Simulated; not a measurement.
Values are calculated unless marked as measured or tabulated.
Pa+, 90 electrons, occupied as [Rn] 5f2 7s2 (the NIST ground configuration). Code: a radial shooting solver on a logarithmic mesh with Libxc functionals. Model: scalar-relativistic Kohn-Sham, LDA (Slater exchange, VWN5 correlation), spin-unpolarised, spherical densities, finite nucleus; Fermi nuclear charge, rms radius 5.6995 fm; hard spherical wall at 3.5 bohr.

Normalised radial functions P(r) = r R(r), r in bohr:

r               5d       5f       7s
0.0006341   0.0000   0.0000   0.0372
0.0008391   0.0000   0.0000   0.0449
0.00111     0.0000   0.0000   0.0537
0.001469    0.0001   0.0000   0.0636
0.001928    0.0001   0.0000   0.0738
0.002551    0.0003   0.0000   0.0844
0.003375    0.0006   0.0000   0.0938
0.004431    0.0012   0.0000   0.0999
0.005862    0.0025   0.0000   0.1004
0.007756    0.0053   0.0000   0.0911
0.01026     0.0107   0.0001   0.0679
0.01347     0.0211   0.0003   0.0291
0.01782     0.0411   0.0008  -0.0271
0.02358     0.0772   0.0021  -0.0910
0.0312      0.1377   0.0054  -0.1414
0.04096     0.2256   0.0129  -0.1469
0.05419     0.3401   0.0297  -0.0790
0.0717      0.4444   0.0637   0.0580
0.09487     0.4629   0.1247   0.1898
0.1245      0.3077   0.2143   0.1926
0.1648     -0.0613   0.3237   0.0022
0.218      -0.4963   0.4024  -0.2456
0.2862     -0.6719   0.3780  -0.2599
0.3786     -0.3407   0.1923   0.0659
0.501       0.3963  -0.1407   0.4014
0.6628      1.0536  -0.5147   0.2720
0.87        1.2057  -0.7789  -0.2699
1.151       0.8860  -0.8644  -0.6388
1.523       0.4405  -0.7767  -0.2906
2.015       0.1468  -0.5841   0.5409
2.645       0.0324  -0.3366   0.9012
3.5         0.0000  0.0000   0.0000

5d: eigenvalue -87.584 eV, 2 radial nodes at r = 0.158, 0.435 bohr, <r> = 0.912 bohr, 90 % of the charge inside 1.33 bohr. 5f: eigenvalue 2.094 eV, 1 radial node at r = 0.450 bohr, <r> = 1.44 bohr, 90 % of the charge inside 2.25 bohr. 7s: eigenvalue 17.166 eV, 6 radial nodes at r = 0.0157, 0.0644, 0.165, 0.362, 0.768, 1.69 bohr, <r> = 2.20 bohr, 90 % of the charge inside 2.95 bohr.

Cost: the calculation behind this took 0.21 s of wall time on one thread (processor not recorded).
